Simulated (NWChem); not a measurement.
InH₅S; SMILES of its parts S.[InH3]

```xyz
7

In     0.0115    -0.7400     0.0000
H      0.8643    -0.8863     1.5055
H      0.8643    -0.8863    -1.5055
H     -1.7276    -0.8318     0.0000
S      0.0706     2.1411     0.0000
H     -0.8474     2.3035     0.9778
H     -0.8474     2.3035    -0.9778
```
Atoms are numbered in this order, from 1.

Geometry: optimised at PBE0/def2-SVP. def2 effective core potentials on In; no spin-orbit coupling.

Symmetry labels are those of Cs in the frame above (b1 and b2, or b-type labels, depend on it).

Problem. List the 4 lowest vertical singlet excitations from PBE/def2-SVP with def2 effective core potentials on In, TDA (NWChem).

Solution. 
| state | energy (eV) | oscillator strength | symmetry | leading excitation (squared amplitude) |
|---|---|---|---|---|
| S1 | 5.22 | 0.001 | a' | HOMO → LUMO (0.99) |
| S2 | 5.26 | 0.001 | a" | HOMO−1 → LUMO (0.99) |
| S3 | 5.40 | 0.000 | a" | HOMO → LUMO+1 (1.00) |
| S4 | 5.45 | 0.003 | a' | HOMO−1 → LUMO+1 (0.99) |
